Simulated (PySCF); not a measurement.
CH₃IMg, singlet, at a GFN2-xTB geometry (such geometries of metal compounds can be far from the true shape) (core potentials on I).

Here is a job for PySCF.
```python
from pyscf import gto, scf, dft, solvent

mol = gto.Mole()
mol.atom = '''
    Mg   -0.49925790   -0.41172287    1.52337533
    I     0.48714102    0.27656192   -0.81304066
    C    -2.09640031   -1.04033073    2.69200132
    H    -2.52998068   -1.92989545    2.23601987
    H    -2.86229842   -0.26608114    2.69949964
    H    -1.85669813   -1.27914655    3.72312378
'''
mol.basis = 'def2-svp'
mol.ecp = {'I': 'def2-svp'}
mol.verbose = 4
mol.build()

mf = dft.RKS(mol)
mf.xc = 'pbe0'
mf = mf.PCM()
mf.with_solvent.method = 'IEF-PCM'
mf.with_solvent.eps = 4.7113
mf.with_solvent.r_probe = 0.5
mf.kernel()
```

Q: What does this run give for the dipole moment, number of basis functions, total energy, Mulliken (on the basis functions themselves) charges in atom order, nuclear repulsion energy?

A: 
```json
{
 "dipole_moment": "3.54 D",
 "number_of_basis_functions": "73",
 "total_energy": "-537.511424 Ha",
 "Mulliken (on the basis functions themselves) charges in atom order": "Mg1 0.60, I2 -0.34, C3 -0.48, H4 0.08, H5 0.08, H6 0.07",
 "nuclear_repulsion_energy": "120.9402 Eh"
}
```
